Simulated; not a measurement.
Nudged elastic band run: Al2ClH6NO

Input:

```yaml
crystal:
  periodic: [false, false, false]
  atoms:
    - { symbol: Al, position_ang: [-0.022851, 0.029102, 0.174956] }
    - { symbol: H, position_ang: [-0.422864, -1.324192, 0.872182] }
    - { symbol: "N", position_ang: [1.597176, 0.227893, -0.552928] }
    - { symbol: H, position_ang: [2.19117, -0.573436, -0.73333] }
    - { symbol: H, position_ang: [1.898552, 1.007368, -1.125958] }
    - { symbol: Cl, position_ang: [-1.835344, 0.716292, -1.185178] }
    - { symbol: O, position_ang: [-0.439098, 1.578212, 1.135832] }
    - { symbol: Al, position_ang: [-1.84221, 2.49926, 0.303247] }
    - { symbol: H, position_ang: [-3.18169, 2.452844, 1.137984] }
    - { symbol: H, position_ang: [-1.26287, 3.799013, -0.394846] }
    - { symbol: H, position_ang: [0.305528, 2.055747, 1.531541] }
basis:
  gaussian: { orbitals: "6-31G*" }
hamiltonian:
  xc: b3lyp
neb:
  order_check: false
  images: 5
  f_tol: 0.05
  max_iterations: 60
  final_atoms:
    - { symbol: Al, position_ang: [-0.14063585, 0.44059433, -0.67074132] }
    - { symbol: H, position_ang: [0.07977338, -0.35966942, 2.76266878] }
    - { symbol: "N", position_ang: [1.53405468, 0.32980334, -1.21842177] }
    - { symbol: H, position_ang: [1.93408712, -0.48792245, -1.65996339] }
    - { symbol: H, position_ang: [2.22429978, 1.06193454, -1.11304213] }
    - { symbol: Cl, position_ang: [-1.39159685, -1.2374603, -0.98023587] }
    - { symbol: O, position_ang: [-0.77066072, 1.83077127, 0.06417465] }
    - { symbol: Al, position_ang: [-1.81121756, 3.14095082, 0.39886805] }
    - { symbol: H, position_ang: [-2.56698614, 3.83867562, -0.80834884] }
    - { symbol: H, position_ang: [-1.95366771, 3.61969442, 1.90213882] }
    - { symbol: H, position_ang: [-0.15195116, 0.29073082, 2.48640503] }
  initial_path:
    images:
      - { positions_ang: [[-0.022851, 0.029102, 0.174956], [-0.422864, -1.324192, 0.872182], [1.597176, 0.227893, -0.552928], [2.19117, -0.573436, -0.73333], [1.898552, 1.007368, -1.125958], [-1.835344, 0.716292, -1.185178], [-0.439098, 1.578212, 1.135832], [-1.84221, 2.49926, 0.303247], [-3.18169, 2.452844, 1.137984], [-1.26287, 3.799013, -0.394846], [0.305528, 2.055747, 1.531541]] }
      - { positions_ang: [[-0.01999269, 0.01829717, 0.11648018], [-0.29351782, -0.88572456, 1.21792472], [1.61761842, 0.14420772, -0.68281519], [2.16587772, -0.69782243, -0.8862662], [1.97412733, 0.96801528, -1.15502792], [-1.86795951, 0.48624078, -1.16881957], [-0.37771718, 1.70375968, 0.97671976], [-1.80838551, 2.63882241, 0.36105151], [-3.1193309, 2.40028512, 0.68810322], [-1.43830514, 3.99422586, 0.07199538], [0.15308428, 1.69779597, 1.62415611]] }
      - { positions_ang: [[-0.01713437, 0.00749235, 0.05800437], [-0.16417165, -0.44725711, 1.56366743], [1.63806084, 0.06052243, -0.81270239], [2.14058544, -0.82220887, -1.03920239], [2.04970266, 0.92866257, -1.18409783], [-1.90057502, 0.25618956, -1.15246114], [-0.31633637, 1.82930735, 0.81760752], [-1.77456102, 2.77838482, 0.41885601], [-3.05697179, 2.34772625, 0.23822244], [-1.61374028, 4.18943872, 0.53883676], [0.00064056, 1.33984494, 1.71677122]] }
      - { positions_ang: [[-0.01427606, -0.00331248, -0.00047145], [-0.03482547, -0.00878967, 1.90941015], [1.65850326, -0.02316285, -0.94258958], [2.11529316, -0.9465953, -1.19213859], [2.12527799, 0.88930985, -1.21316775], [-1.93319052, 0.02613833, -1.13610271], [-0.25495555, 1.95485503, 0.65849529], [-1.74073653, 2.91794723, 0.47666052], [-2.99461269, 2.29516737, -0.21165833], [-1.78917541, 4.38465158, 1.00567814], [-0.15180317, 0.98189391, 1.80938633]] }
      - { positions_ang: [[-0.05639599, 0.14465646, -0.22389474], [0.00337414, -0.12574959, 2.19382969], [1.6170204, 0.09449255, -1.03453365], [2.05489115, -0.79370435, -1.34808019], [2.15828525, 0.94685141, -1.17979255], [-1.7526593, -0.39506121, -1.0841471], [-0.42685727, 1.91349378, 0.46038841], [-1.76423021, 2.99228176, 0.45072969], [-2.8520705, 2.80967012, -0.41055517], [-1.84400618, 4.12966586, 1.30449837], [-0.1518525, 0.75150622, 2.03505923]] }
      - { positions_ang: [[-0.09851592, 0.29262539, -0.44731803], [0.04157376, -0.2427095, 2.47824923], [1.57553754, 0.21214795, -1.12647771], [1.99448914, -0.6408134, -1.50402179], [2.19129252, 1.00439298, -1.14641734], [-1.57212807, -0.81626075, -1.03219149], [-0.598759, 1.87213252, 0.26228153], [-1.78772388, 3.06661629, 0.42479887], [-2.70952832, 3.32417287, -0.609452], [-1.89883694, 3.87468014, 1.60331859], [-0.15190183, 0.52111852, 2.26073213]] }
      - { positions_ang: [[-0.14063585, 0.44059433, -0.67074132], [0.07977338, -0.35966942, 2.76266878], [1.53405468, 0.32980334, -1.21842177], [1.93408712, -0.48792245, -1.65996339], [2.22429978, 1.06193454, -1.11304213], [-1.39159685, -1.2374603, -0.98023587], [-0.77066072, 1.83077127, 0.06417465], [-1.81121756, 3.14095082, 0.39886805], [-2.56698614, 3.83867562, -0.80834884], [-1.95366771, 3.61969442, 1.90213882], [-0.15195116, 0.29073082, 2.48640503]] }
```

Launched with:

```bash
$ dft run input.yaml --threads 2 --pin off --max-ram 3072MiB --backend cpu --events-out ev --progress --plain --runs-dir out
```

Output, in part (warnings, iteration lines, the closing report on the highest movable image, with atoms numbered from 0):

```
NEB end point (image 0): max|allowed force component| = 3.402e-3 eV/Å (the criterion of neb.relax_end_points is 1.000e-2)
NEB end point (image 6): max|allowed force component| = 1.077e-2 eV/Å (the criterion of neb.relax_end_points is 1.000e-2)
NEB iter   1: max|band force component| = 8.564e0 eV/Å  barrier→ = 3.5388 eV  barrier← = 3.2353 eV  Δτ_max = 0.2000 Å  (188 SCF iters)
NEB iter   2: max|band force component| = 2.778e0 eV/Å  barrier→ = 2.2735 eV  barrier← = 1.9700 eV  Δτ_max = 0.2000 Å  (147 SCF iters)
NEB iter   3: max|band force component| = 1.305e0 eV/Å  barrier→ = 1.8366 eV  barrier← = 1.5331 eV  Δτ_max = 0.1985 Å  (143 SCF iters)
NEB iter   4: max|band force component| = 9.616e-1 eV/Å  barrier→ = 1.5730 eV  barrier← = 1.2695 eV  Δτ_max = 0.1989 Å  (139 SCF iters)
NEB iter   5: max|band force component| = 1.076e0 eV/Å  barrier→ = 1.2017 eV  barrier← = 0.8982 eV  Δτ_max = 0.1000 Å  (139 SCF iters)
NEB iter   6: max|band force component| = 6.905e-1 eV/Å  barrier→ = 1.1753 eV  barrier← = 0.8718 eV  Δτ_max = 0.2000 Å  (136 SCF iters)
NEB iter   7: max|band force component| = 6.246e-1 eV/Å  barrier→ = 1.1636 eV  barrier← = 0.8601 eV  Δτ_max = 0.2000 Å  (138 SCF iters)
NEB iter   8: max|band force component| = 5.059e-1 eV/Å  barrier→ = 1.1267 eV  barrier← = 0.8232 eV  Δτ_max = 0.1995 Å  (139 SCF iters)
NEB iter   9: max|band force component| = 7.295e-1 eV/Å  barrier→ = 1.0491 eV  barrier← = 0.7456 eV  Δτ_max = 0.1003 Å  (141 SCF iters)
NEB iter  10: max|band force component| = 5.945e-1 eV/Å  barrier→ = 0.9877 eV  barrier← = 0.6842 eV  Δτ_max = 0.1003 Å  (132 SCF iters)
NEB iter  11: max|band force component| = 4.439e-1 eV/Å  barrier→ = 0.9349 eV  barrier← = 0.6314 eV  CI = image 2  Δτ_max = 0.0997 Å  (129 SCF iters)
NEB iter  12: max|band force component| = 4.614e-1 eV/Å  barrier→ = 0.8947 eV  barrier← = 0.5912 eV  CI = image 2  Δτ_max = 0.1001 Å  (138 SCF iters)
NEB iter  13: max|band force component| = 1.078e0 eV/Å  barrier→ = 0.9891 eV  barrier← = 0.6856 eV  CI = image 2  Δτ_max = 0.1007 Å  (135 SCF iters)
NEB iter  14: max|band force component| = 1.258e0 eV/Å  barrier→ = 1.0834 eV  barrier← = 0.7799 eV  CI = image 2  Δτ_max = 0.1000 Å  (142 SCF iters)
NEB iter  15: max|band force component| = 1.289e0 eV/Å  barrier→ = 1.1699 eV  barrier← = 0.8664 eV  CI = image 2  Δτ_max = 0.1991 Å  (140 SCF iters)
NEB iter  16: max|band force component| = 1.287e0 eV/Å  barrier→ = 1.2968 eV  barrier← = 0.9932 eV  CI = image 2  Δτ_max = 0.1988 Å  (139 SCF iters)
NEB iter  17: max|band force component| = 9.907e-1 eV/Å  barrier→ = 1.4533 eV  barrier← = 1.1498 eV  CI = image 2  Δτ_max = 0.2000 Å  (137 SCF iters)
NEB iter  18: max|band force component| = 6.614e-1 eV/Å  barrier→ = 1.5750 eV  barrier← = 1.2715 eV  CI = image 2  Δτ_max = 0.1963 Å  (137 SCF iters)
NEB iter  19: max|band force component| = 5.247e-1 eV/Å  barrier→ = 1.6964 eV  barrier← = 1.3929 eV  CI = image 2  Δτ_max = 0.0995 Å  (141 SCF iters)
NEB iter  20: max|band force component| = 7.401e-1 eV/Å  barrier→ = 1.6632 eV  barrier← = 1.3597 eV  CI = image 2  Δτ_max = 0.0503 Å  (135 SCF iters)
NEB iter  21: max|band force component| = 6.365e-1 eV/Å  barrier→ = 1.6609 eV  barrier← = 1.3574 eV  CI = image 2  Δτ_max = 0.1006 Å  (142 SCF iters)
NEB iter  22: max|band force component| = 3.685e-1 eV/Å  barrier→ = 1.6348 eV  barrier← = 1.3312 eV  CI = image 2  Δτ_max = 0.1001 Å  (145 SCF iters)
NEB iter  23: max|band force component| = 1.291e-1 eV/Å  barrier→ = 1.6205 eV  barrier← = 1.3170 eV  CI = image 2  Δτ_max = 0.1064 Å  (142 SCF iters)
NEB iter  24: max|band force component| = 1.707e-1 eV/Å  barrier→ = 1.6111 eV  barrier← = 1.3076 eV  CI = image 2  Δτ_max = 0.0532 Å  (135 SCF iters)
NEB iter  25: max|band force component| = 1.372e-1 eV/Å  barrier→ = 1.6022 eV  barrier← = 1.2987 eV  CI = image 2  Δτ_max = 0.0535 Å  (134 SCF iters)
NEB iter  26: max|band force component| = 1.498e-1 eV/Å  barrier→ = 1.5980 eV  barrier← = 1.2945 eV  CI = image 2  Δτ_max = 0.0533 Å  (136 SCF iters)
NEB iter  27: max|band force component| = 1.585e-1 eV/Å  barrier→ = 1.5923 eV  barrier← = 1.2888 eV  CI = image 2  Δτ_max = 0.0266 Å  (137 SCF iters)
NEB iter  28: max|band force component| = 1.432e-1 eV/Å  barrier→ = 1.5894 eV  barrier← = 1.2859 eV  CI = image 2  Δτ_max = 0.0532 Å  (137 SCF iters)
NEB iter  29: max|band force component| = 1.231e-1 eV/Å  barrier→ = 1.5840 eV  barrier← = 1.2805 eV  CI = image 2  Δτ_max = 0.1063 Å  (140 SCF iters)
NEB iter  30: max|band force component| = 8.011e-2 eV/Å  barrier→ = 1.5742 eV  barrier← = 1.2707 eV  CI = image 2  Δτ_max = 0.1977 Å  (140 SCF iters)
NEB iter  31: max|band force component| = 7.830e-2 eV/Å  barrier→ = 1.5597 eV  barrier← = 1.2562 eV  CI = image 2  Δτ_max = 0.1991 Å  (141 SCF iters)
NEB iter  32: max|band force component| = 1.173e-1 eV/Å  barrier→ = 1.5508 eV  barrier← = 1.2473 eV  CI = image 2  Δτ_max = 0.1006 Å  (142 SCF iters)
NEB iter  33: max|band force component| = 3.807e-1 eV/Å  barrier→ = 1.5492 eV  barrier← = 1.2457 eV  CI = image 2  Δτ_max = 0.0505 Å  (144 SCF iters)
NEB iter  34: max|band force component| = 4.837e-1 eV/Å  barrier→ = 1.5457 eV  barrier← = 1.2422 eV  CI = image 2  Δτ_max = 0.0250 Å  (141 SCF iters)
NEB iter  35: max|band force component| = 2.964e-1 eV/Å  barrier→ = 1.5453 eV  barrier← = 1.2418 eV  CI = image 2  Δτ_max = 0.0250 Å  (143 SCF iters)
NEB iter  36: max|band force component| = 1.214e-1 eV/Å  barrier→ = 1.5451 eV  barrier← = 1.2416 eV  CI = image 2  Δτ_max = 0.0501 Å  (128 SCF iters)
NEB iter  37: max|band force component| = 2.696e-2 eV/Å  barrier→ = 1.5448 eV  barrier← = 1.2413 eV  CI = image 2  Δτ_max = 0.0000 Å  (271 SCF iters)
Total energy: -29355.20970986 eV, -1078.7840591614 hartree
Atom 0 at     0.007982     0.211488    -0.196461 Å, force     0.005960    -0.004146    -0.011964 eV/Å
Atom 1 at    -0.340137    -0.345977     1.441363 Å, force    -0.002405    -0.006806     0.005578 eV/Å
Atom 2 at     1.705170     0.243334    -0.714510 Å, force    -0.006055     0.003811    -0.002824 eV/Å
Atom 3 at     2.036938    -0.230303    -1.545240 Å, force     0.003248     0.002045     0.000582 eV/Å
Atom 4 at     2.481704     0.596652    -0.170253 Å, force     0.000470    -0.002211     0.001699 eV/Å
Atom 5 at    -1.406380    -0.616141    -1.562401 Å, force     0.002709     0.000066    -0.000269 eV/Å
Atom 6 at    -0.687277     1.668151     0.695708 Å, force    -0.006341    -0.004738    -0.002966 eV/Å
Atom 7 at    -1.767168     3.036952     0.609043 Å, force     0.002693    -0.006825     0.002445 eV/Å
Atom 8 at    -2.684057     3.280606     1.871025 Å, force     0.003682     0.002536     0.001646 eV/Å
Atom 9 at    -1.704466     3.926276    -0.691981 Å, force     0.000299    -0.001124     0.000087 eV/Å
Atom 10 at    -0.656809     0.697066     1.427210 Å, force    -0.004260     0.017395     0.005986 eV/Å
Dipole moment:     0.238109     0.511837     0.369202 e Å
```

The forces met the threshold. The profile has 2 maxima (images 2, 4) with wells between them (image 3): this band takes more than one step, which may be the mechanism or a detour left from its start path. Neighbouring images differ by up to 1.3 eV, so the band resolves the path poorly. A vibrational analysis at the climbing image gives one clearly imaginary mode, 1373i cm⁻¹: a first-order saddle point. The orbitals stay closed-shell, which can raise the energy where a bond breaks towards radicals; this wasn't checked here.

Final band (atoms are numbered from 1 in the order of the input):

| image | path coordinate (Å) | energy (kJ/mol) | Al1–H2 (Å) | Cl6–Al8 (Å) | O7–H11 (Å) |
| --- | --- | --- | --- | --- | --- |
| 0 | 0.00 | 0.0 | 1.57 | 2.32 | 0.97 |
| 1 | 2.10 | 26.2 | 1.58 | 2.46 | 0.97 |
| 2 | 4.19 | 149.1 | 1.76 | 4.27 | 1.22 |
| 3 | 6.01 | 30.1 | 3.34 | 4.60 | 2.69 |
| 4 | 7.83 | 32.0 | 3.57 | 4.50 | 3.00 |
| 5 | 9.65 | 31.4 | 3.36 | 4.64 | 3.20 |
| 6 | 11.46 | 29.3 | 3.53 | 4.61 | 2.94 |

Run time: 7.9 min on 2 threads of Intel(R) Xeon(R) Platinum 8488C (Sapphire Rapids) (shared host), peak memory 0.24 GiB.
